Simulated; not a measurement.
Values are calculated unless marked as measured or tabulated.
All-electron atom: neutral fermium in [Rn] 5f12 7s2.

Level of theory: Dirac Kohn-Sham, BLYP, spin-unpolarised, spherical densities, finite nucleus; open shells fill j = l - 1/2 first; Fermi nuclear charge, rms radius 5.89 fm (estimated from 0.836 A^(1/3) + 0.57 fm) (a radial shooting solver on a logarithmic mesh with Libxc functionals).

Energy parts (eV):
part                       energy
total                  -949205.64
kinetic                1221652.82
electron-nucleus      -2505509.40
Hartree                 349953.51
exchange-correlation    -15302.58

Orbitals (lengths in bohr, moments of r in powers of bohr; <r^-3> diverges for s and p1/2):
orbital	occ.	eigenvalue (eV)	<r^-3>	<1/r>	<r^4>	<r>	small-component weight
1s1/2	2	-142147.2	-	143.4	1.242e-07	0.01201	1.55e-01
2s1/2	2	-27427.67	-	37.03	0.00001608	0.04948	3.72e-02
2p1/2	2	-26568.87	-	37.10	8.901e-06	0.03950	3.75e-02
2p3/2	4	-20721.38	48070	25.12	0.00001967	0.05088	3.05e-02
3s1/2	2	-7100.724	-	13.32	0.0005711	0.1294	1.29e-02
3p1/2	2	-6698.037	-	13.26	0.0004748	0.1208	1.29e-02
3p3/2	4	-5321.585	12370	10.07	0.0008435	0.1412	1.09e-02
3d3/2	4	-4686.119	2221	9.978	0.0005219	0.1211	1.07e-02
3d5/2	6	-4421.609	1620	9.397	0.0006112	0.1270	1.03e-02
4s1/2	2	-1891.362	-	5.717	0.01113	0.2792	4.85e-03
4p1/2	2	-1703.166	-	5.614	0.01105	0.2760	4.75e-03
4p3/2	4	-1329.520	3419	4.524	0.01838	0.3148	3.95e-03
4d3/2	4	-1031.873	586.6	4.351	0.01837	0.3084	3.74e-03
4d5/2	6	-965.5365	414.9	4.146	0.02099	0.3195	3.55e-03
4f5/2	6	-573.2465	107.6	3.908	0.01954	0.3022	3.21e-03
4f7/2	8	-554.8224	99.50	3.832	0.02082	0.3075	3.13e-03
5s1/2	2	-433.0715	-	2.597	0.1813	0.5675	1.69e-03
5p1/2	2	-355.1101	-	2.486	0.2089	0.5841	1.58e-03
5p3/2	4	-258.2579	880.2	2.067	0.3530	0.6658	1.28e-03
5d3/2	4	-144.0320	129.4	1.848	0.5453	0.7281	1.06e-03
5d5/2	6	-129.7180	89.64	1.765	0.6365	0.7561	9.92e-04
5f5/2	6	-5.6212	12.09	1.226	6.018	1.107	5.19e-04
5f7/2	6	-3.6715	10.67	1.180	8.364	1.159	4.86e-04
6s1/2	2	-59.1649	-	1.074	4.545	1.257	4.03e-04
6p1/2	2	-36.0745	-	0.9494	7.540	1.404	3.20e-04
6p3/2	4	-21.5088	119.9	0.7595	16.96	1.701	2.15e-04
6d3/2	0	-0.6836	3.800	0.3597	1153	3.899	4.52e-05
7s1/2	2	-3.9766	-	0.3260	468.2	3.847	3.68e-05
7p1/2	0	-1.2105	-	0.2274	2334	5.515	1.63e-05

The highest occupied level is 5f7/2 at -3.671 eV. For comparison, the ionisation energy in NIST's Atomic Spectra Database is 6.5 eV (semi-empirical). In exact Kohn-Sham theory the highest level is minus the ionisation energy, but local and semilocal functionals leave it too shallow, through self-interaction and a potential that decays too fast; potentials with the right tail come closer. The electron density at the nucleus is 1.218e+07 e/bohr^3. The density falls to 0.001 e/bohr^3 at r = 5.01 bohr.

Beside tabulated values, note that spin-unpolarised runs miss the spin-polarisation part of the exchange energy of open shells.

The run behind this needed 0.18 s of wall time on one thread (processor not recorded).
